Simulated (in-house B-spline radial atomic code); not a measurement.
Successive ionisation energies of darmstadtium; each step leads to the configuration of the next row (after the last: [Kr] 4d10 4f5/2(6) 4f7/2(4)). Dirac energy differences include first-order Breit, QED and recoil terms. NIST's values go from ground level to ground level; the uncertainty of those that are theory runs from under 0.1 % in few-electron ions to several per cent in heavy many-electron ones. Computed with a radial B-spline atomic code at the basis-set limit: Dirac-Hartree-Fock, jj configuration that fills j = l - 1/2 first, finite nuclei.

For ions that NIST doesn't list, the configuration is carried over from the isoelectronic series.

A number in brackets counts the electrons of a j subshell.

| ion | configuration | ionisation energy (eV) | tabulated value (eV) | tabulated kind | computed minus tabulated (eV) | highest orbital | largest mean radius (bohr) |
| --- | --- | --- | --- | --- | --- | --- | --- |
| Ds41+ | [Xe] 4f14 5d3/2(1) | 1499.7 | 1500 | tabulated theory | 0 | 5d3/2 | 0.5199 |
| Ds42+ | [Xe] 4f14 | 1705.4 | - | - | - | 5p3/2 | 0.50776 |
| Ds43+ | [Kr] 4d10 4f14 5s2 5p1/2(2) 5p3/2(3) | 1750.6 | - | - | - | 5p3/2 | 0.5051 |
| Ds44+ | [Kr] 4d10 4f14 5s2 5p1/2(2) 5p3/2(2) | 1796.2 | - | - | - | 5p3/2 | 0.50277 |
| Ds45+ | [Kr] 4d10 4f14 5s2 5p1/2(2) 5p3/2(1) | 1842.0 | - | - | - | 5p3/2 | 0.50046 |
| Ds46+ | [Kr] 4d10 4f14 5s2 5p1/2(2) | 2126.8 | - | - | - | 5p1/2 | 0.44141 |
| Ds47+ | [Kr] 4d10 4f14 5s2 5p1/2(1) | 2180.7 | - | - | - | 5p1/2 | 0.43919 |
| Ds48+ | [Kr] 4d10 4f14 5s2 | 2331.5 | - | - | - | 5s1/2 | 0.43491 |
| Ds49+ | [Kr] 4d10 4f14 5s1 | 2386.4 | - | - | - | 5s1/2 | 0.43295 |
| Ds50+ | [Kr] 4d10 4f14 | 2834.1 | - | - | - | 4f7/2 | 0.26845 |
| Ds51+ | [Kr] 4d10 4f5/2(6) 4f7/2(7) | 2922.2 | - | - | - | 4f7/2 | 0.26712 |
| Ds52+ | [Kr] 4d10 4f5/2(6) 4f7/2(6) | 3011.4 | - | - | - | 4f7/2 | 0.2658 |
| Ds53+ | [Kr] 4d10 4f5/2(6) 4f7/2(5) | 3101.6 | - | - | - | 4f7/2 | 0.2647 |

Cost: 14 timed runs behind this took 0.52 to 1.6 s of wall time each (median 0.84 s), on one thread (processor not recorded).
